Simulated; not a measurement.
`C[C](F)(F)[GeH3]`, charge 0, multiplicity 1.

Question: Give a relaxed structure at PBE0-D4/def2-TZVP (the Gaussian-basis code of the program). (An estimate is asked.)

Answer: Computed: 
Z-matrix (Å, degrees):
```
C
C 1 1.501
H 1 1.091 2 110.2
H 1 1.091 2 110.2 3 -120.3
H 1 1.093 2 109.2 3 119.8
F 2 1.372 1 108.9 3 -62.3
F 2 1.372 1 108.9 3 -177.3
Ge 2 2.003 1 116.2 3 60.2
H 8 1.535 2 108.5 1 59.6
H 8 1.535 2 108.5 1 -59.8
H 8 1.532 2 108.3 1 179.9
```
Point group Cs.
This is one stationary point; other conformers may exist.

Wall-clock time of a run on this molecule (11 atoms): PBE0-D4/def2-TZVP relaxation, 30 s. It ran on 4 threads of Arm Neoverse V2. The host was shared with other jobs. The program was a development build.
